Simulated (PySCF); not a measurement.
Electric field gradients and quadrupole coupling constants

CoCp(AsH3)2, C5H11As2Co (singlet state).
Geometry (PBE0-D3(BJ)/def2-SVP, Å), atoms numbered from 1 in this order:
```xyz
19
C5H11As2Co angstrom
Co    -0.0039    0.0008   -0.0874
C      1.1192    0.4379    1.5615
C      0.7627   -0.9599    1.5822
C     -0.6426   -1.0436    1.5951
C     -1.1527    0.3029    1.5680
C     -0.0644    1.2196    1.6155
H      2.1385    0.8249    1.5657
H      1.4630   -1.7940    1.5897
H     -1.2406   -1.9533    1.6132
H     -2.2095    0.5718    1.5781
H     -0.1287    2.3048    1.6622
As     1.6222    0.0039   -1.5806
H      2.7779   -0.9873   -1.4913
H      2.5281    1.2159   -1.7920
H      1.3409   -0.2164   -3.0585
As    -1.6431    0.0137   -1.5652
H     -1.3790   -0.1892   -3.0488
H     -2.5567    1.2240   -1.7497
H     -2.7940   -0.9832   -1.4730
```

Field gradients from the PBE0/pcSseg-1 (pcSseg-2 on Co) density (PySCF, non-relativistic), principal values in atomic units, ordered |Vxx| ≤ |Vyy| ≤ |Vzz|:

```json
{"atom": "Co1", "Vxx": "1.4764", "Vyy": "1.5579", "Vzz": "-3.0342"}
{"atom": "As12", "Vxx": "0.9446", "Vyy": "1.2022", "Vzz": "-2.1468"}
{"atom": "As16", "Vxx": "0.9419", "Vyy": "1.2043", "Vzz": "-2.1462"}
```

Task: Find the asymmetry η = (Vxx − Vyy)/Vzz and the couplings χ = eQV/h (234.96 MHz × Q in barn × V in au), with Q(59Co) = 0.42 b, Q(75As) = 0.314 b.

Result: 
```csv
atom,environment,nucleus,η,χzz (MHz),χxx (MHz),χyy (MHz)
Co1,cobalt bonded to 2 As and 5 C,59Co,0.03,-299.4,145.7,153.7
As12,arsenic bonded to Co and 3 H,75As,0.12,-158.4,69.7,88.7
As16,arsenic bonded to Co and 3 H,75As,0.12,-158.3,69.5,88.9
```

The gradient is axial or nearly so (η below 0.05) at Co1. The tensor is traceless: Vxx + Vyy + Vzz = 0.

Task: What is Vzz at As16 in SI units (1 au = 9.71736 × 10²¹ V/m²)?

Result: -2.1462 au = -20.856 × 10²¹ V/m².

Task: And the gradient at the other heavy atoms, for which no coupling is worked out here?

Result: 
```
atom                     environment  Vzz (au)     η
  C2  carbon bonded to 2 C, Co and H     0.226  0.12
  C3  carbon bonded to 2 C, Co and H     0.221  0.17
  C4  carbon bonded to 2 C, Co and H     0.215  0.17
  C5  carbon bonded to 2 C, Co and H     0.225  0.09
  C6  carbon bonded to 2 C, Co and H     0.193  0.12
```

Task: What couplings would deuterons (Q(2H) = 0.00286 b) have in place of the hydrogens, at this geometry?

Result: 
```csv
atom,bonded to,bond length (Å),Vzz (au),η,χzz (kHz)
H7,C2,1.090,0.3136,0.05,211
H8,C3,1.089,0.3164,0.07,213
H9,C4,1.089,0.3173,0.07,213
H10,C5,1.091,0.3131,0.05,210
H11,C6,1.088,0.3191,0.08,214
H13,As12,1.525,0.1497,0.05,101
H14,As12,1.528,0.1479,0.05,99
H15,As12,1.520,0.1522,0.03,102
H17,As16,1.521,0.1522,0.02,102
H18,As16,1.528,0.1480,0.05,99
H19,As16,1.525,0.1495,0.05,100
```

Isolated species at its PBE0-D3(BJ)/def2-SVP geometry, gas phase. The calculation is non-relativistic, for arsenic too. A larger basis could move these couplings by a tenth or more. Field gradients at transition-metal nuclei can change strongly with the functional.

Time and hardware: the PBE0/pcSseg-1 Co:pcSseg-2 NMR shielding run behind this (19 atoms in its input) took 53 s on 2 threads of AMD EPYC 9R45, with a peak memory of 2.5 GiB. The host was shared, so the time is rough.
